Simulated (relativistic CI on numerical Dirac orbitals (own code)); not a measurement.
Cn¹⁰²⁺: sensitivity of the levels to the model

Base calculation: Dirac-Coulomb-Breit CI, separate exchange-only KLI orbitals for each configuration, model QED, unscaled Slater integrals.

CI space (outside the closed core 1s2): 2s²2p⁶, 2s²2p⁵3s, 2s²2p⁵3p, 2s²2p⁵3d, 2s2p⁶3s, 2s²2p⁵4s, 2s2p⁶3p, 2s²2p⁵4p, 2s²2p⁴3s², 2s²2p⁵4d, 2s²2p⁵4f, 2s2p⁶3d, 2s²2p⁴3s3p, 2s²2p⁴3s3d, 2s²2p⁴3p², 2s²2p⁴3p3d. Levels of other configurations are missing.

Variants: (1) Breit term removed. Shifts of the energy above 2s²2p⁶ ¹S0, in eV, for the lowest level and the first level of each name with at least 55 % of one term (blank where a level changes its place among those of its configuration and J or its character, or is not in the variant):

```
        Level     Base    Δ(1)
   2s²2p⁶ ¹S0      0.0     0.0
2s²2p⁵3s ³P°2  18229.3   +64.3
2s²2p⁵3s ¹P°1  18246.4   +62.9
 2s²2p⁵3p ³D3  21629.0   +75.3
 2s²2p⁵3p ¹P1  21631.7   +72.5
 2s²2p⁵3p ³P2  21655.2   +68.0
 2s²2p⁵3p ¹S0  21762.9   +60.5
2s²2p⁵3d ³P°0  21902.5   +59.5
2s²2p⁵3d ³P°1  21915.3   +72.4
2s²2p⁵3d ³F°4  22478.2   +90.6
2s²2p⁵3d ³D°3  22510.0   +83.2
2s²2p⁵3d ¹P°1  22552.4   +87.4
2s²2p⁵4s ³P°2  27902.3   +81.0
2s²2p⁵4s ¹P°1  27907.9   +80.3
2s²2p⁵3s ³P°0  29243.0  +177.2
2s²2p⁵3s ³P°1  29243.7  +185.1
 2s²2p⁵4p ³D3  29285.5   +84.6
 2s²2p⁵4p ¹P1  29286.2   +83.3
 2s²2p⁵4p ³P2  29295.5   +81.6
 2s²2p⁵4p ¹S0  29320.7   +80.1
2s²2p⁵4d ³P°0  29389.1   +79.2
2s²2p⁵4d ³P°1  29393.6   +83.9
```

At this charge energies of transitions that change n are usually good to better than 1 %, and those within a shell (Δn = 0) to a few per cent.

Ionisation energy from the two ground configurations alone: base 38905.2 eV; Breit term removed 39000.2 eV.

LS names give the leading component of a level, which can be under half, so a name can repeat, a term be missing and a line seem to break the LS rules.

Time and hardware: of two timed runs behind this, the shorter took 0.36 s of wall time and the longer 0.97 s, on one thread (processor not recorded).
